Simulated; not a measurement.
CH$_{3}$BBrCl (`CB(Cl)Br`). Charge 0, multiplicity 1.

```xyz
7

C    -0.723   -0.233    0.117
B     0.722    0.234   -0.199
Cl    1.271    0.530   -1.828
Br    1.974    0.510    1.228
H    -1.332   -0.380   -0.775
H    -0.699   -1.164    0.693
H    -1.213    0.502    0.764
```

Q: What are the harmonic wavenumbers in cm⁻¹ at PBE0-D4/def2-TZVP (finite differences of forces, unscaled)? (An estimate is asked.)

A: The calculation gave: 40i, 224, 257, 388, 484, 755, 841, 1010, 1102, 1332, 1442, 1446, 3046, 3109, 3154.

Wall-clock times of runs on this molecule (7 atoms): PBE0-D4/def2-TZVP relaxation, 39 s; PBE0-D4/def2-TZVP vibrational analysis, 3.1 min. They ran on 2 threads (processor not recorded). The program was a development build.
